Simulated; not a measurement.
Reactions of `CNCSS`.

Isolated molecules relaxed with PBE0-D4/def2-TZVP; ΔE leaves out vibrations. CCSD(T)/CBS adds triple-zeta CCSD(T) − MP2 to the extrapolated MP2 energy (def2 sets, frozen cores). This one scheme is used for every species, atoms too. Functionals use def2-TZVPP. Open shells (•) are unrestricted, without spin–orbit coupling. Spin–orbit coupling would lower the free atoms: a little for C, S. For As outer-core shells are correlated without core-valence functions, so the limit isn't a true one: a few kJ/mol of doubt a bond, and 10 to 20 or more in all where bonds break to atoms. Scalar relativity is left out up to krypton. Each species was taken in one conformer, which may not be the lowest.

```
                                                      reaction  r2SCAN-D4 (eV)
                                         `CNCSS` → `CC(N)(S)S`            0.06
                       `CNCSS` + `[AsH3]` → `CNC[AsH2]` + `SS`            0.27
                           `CNCSS` + `CCCN` → `CCCNC` + `NCSS`            0.04
                             `CNCSS` → 2 C• + 7 H• + N• + 2 S•           43.28
                          `CNCSS` → `[CH2]` (triplet) + `NCSS`            4.02
                               `CNCSS` + NH₃ → `NCSS` + CH₃NH₂            0.18
                              `CNCSS` + CH₃OH → `CNCOC` + `SS`            0.31
                               `CNCSS` + H–F → `FCSS` + CH₃NH₂            0.36
`CNCSS` + `[SH][Al]([Cl])[Cl]` → `C[S][Al]([Cl])[Cl]` + `NCSS`           -0.08
```

Question: Give the CCSD(T)/CBS values in the same order. (Best estimate.)

Answer: Computed: -0.08, 0.18, 0.03, 43.15, 4.24, 0.19, 0.31, 0.47, -0.09 eV.

Largest T1 diagnostic: 0.012, for `FCSS`.

Wall-clock times of runs on species here (2 to 16 atoms): PBE0-D4/def2-TZVPP single point (17 runs), 0.15 to 17 s each; r2SCAN-D4/def2-TZVPP single point (17 runs), 0.5 to 17 s each; PBE0-D4/def2-TZVP relaxation (17 runs), 0.76 to 98 s each; PBE0-D4/def2-TZVP vibrational analysis (13 runs), 1.2 s to 4.3 min each; CCSD(T)/def2-TZVPP single point (17 runs), 0.25 s to 5.9 min each. They ran on 2 to 4 threads of various AMD EPYC, Arm Neoverse and Intel Xeon processors (where recorded). Some hosts were shared, so the times are rough. The program was a development build.
